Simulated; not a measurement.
Species: Be2+. Configuration: 1s1.75 2p0.25 (fractional occupations, a model configuration).

All-electron calculation, non-relativistic Kohn-Sham, BP86, spin-unpolarised, spherical densities, point nucleus. Program: a radial shooting solver on a logarithmic mesh with Libxc functionals.

Energy parts (eV):
| part | energy |
|---|---|
| total | -341.851 |
| kinetic | 340.996 |
| electron-nucleus | -732.108 |
| Hartree | 104.570 |
| exchange-correlation | -55.308 |

Orbitals (lengths in bohr, moments of r in powers of bohr):
orbital  occ.  eigenvalue (eV)   <r^4>
1s       1.75        -141.2590  0.1343
2s          0         -23.6828   37.69
2p       0.25         -19.9048   38.27

The highest occupied level is 2p at -19.905 eV. The configuration is held as typed, so some empty levels lie below it. Summed over all electrons, <r^2> = 1.513 bohr^2, which gives a Langevin (diamagnetic) susceptibility term of -1.2 x 10^-6 cm^3/mol.

Timing: the run behind this needed 0.05 s on one thread (processor not recorded).
